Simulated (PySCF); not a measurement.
How PBE and PBE0 compare on the dipole moment of molecules with a metal or metalloid centre.

Values in D, from PySCF. Where two bases are given, the first is that of PBE. PBE0 is a level with its own limits.

| system | basis | PBE | PBE0 | PBE − PBE0 |
|---|---|---|---|---|
| Al(H)(Me)2(HOMe) singlet | def2-TZVP | 4.80 | 4.90 | -0.11 |
| Ge(H)3(OSiH3) singlet | def2-TZVP | 1.12 | 1.17 | -0.05 |
| F[SiH](F)CC[Si](F)(F)F singlet | def2-TZVP | 2.21 | 2.28 | -0.08 |
| Al(Cl)(I)(OH) singlet | def2-TZVP | 1.80 | 1.86 | -0.05 |
| Si(Me)2(OH)(SMe) singlet | def2-TZVP | 2.37 | 2.46 | -0.09 |
| In(Et)(Vi)(OEt) singlet | def2-SVP | 1.53 | 1.77 | -0.24 |
| In(All)2(Me) singlet | def2-SVP | 1.09 | 1.09 | -0.01 |
| Al(F)(Br)(Et) singlet | def2-TZVP | 2.24 | 2.29 | -0.05 |
| Si(H)2(Me)(NEt2) singlet | def2-SVP | 0.86 | 0.87 | -0.01 |
| Cd(Cl)(SiH3) singlet | def2-TZVP | 2.76 | 2.84 | -0.08 |
| Sn(H)(F)2(Cl) singlet | def2-TZVP | 2.83 | 3.03 | -0.19 |
| Ge(H)3(NHtBu) singlet | def2-SVP | 0.93 | 0.92 | 0.01 |
| Si(F)2(OH)2 singlet | def2-TZVP | 0.30 | 0.33 | -0.03 |
| Si(OH)3(SiMe3) singlet | def2-SVP | 0.42 | 0.61 | -0.19 |
| Te(NH2)(SeH) singlet | def2-TZVP | 1.98 | 2.00 | -0.02 |
| Si(GeH3)2(Me)(NMe2) singlet | def2-SVP | 2.00 | 2.03 | -0.03 |
| In(OH)3(MeCN) singlet | def2-TZVP | 6.97 | 7.09 | -0.12 |
| Ge(Et)2(OH)2 singlet | def2-SVP | 0.24 | 0.33 | -0.10 |
| Ge(OH)3(SMe) singlet | def2-TZVP | 0.58 | 0.64 | -0.07 |
| Ge(H)3(NEtMe) singlet | def2-TZVP | 0.53 | 0.54 | 0.00 |
| In(Me)(NH2)2 singlet | def2-TZVP | 1.46 | 1.61 | -0.15 |
| Zn(Br)(tBu) singlet | def2-TZVP | 3.52 | 3.64 | -0.11 |
| F[SiH](F)C#C[SiH2]Cl singlet | def2-TZVP | 1.10 | 1.14 | -0.05 |
| Si(F)2(Br)(OH) singlet | def2-TZVP | 1.49 | 1.52 | -0.03 |

What do these rows say about the size and sign of the difference from PBE0?

The mean difference from PBE0 is -0.08 D (median -0.06) and the mean absolute one 0.08 D (median 0.06); PBE lies above in 1 and below in 23 of 24 cases. It is closest for Ge(H)3(NEtMe) singlet (0.00), In(All)2(Me) singlet (-0.01), Si(H)2(Me)(NEt2) singlet (-0.01) and furthest off for In(Et)(Vi)(OEt) singlet (-0.24), Sn(H)(F)2(Cl) singlet (-0.19), Si(OH)3(SiMe3) singlet (-0.19).
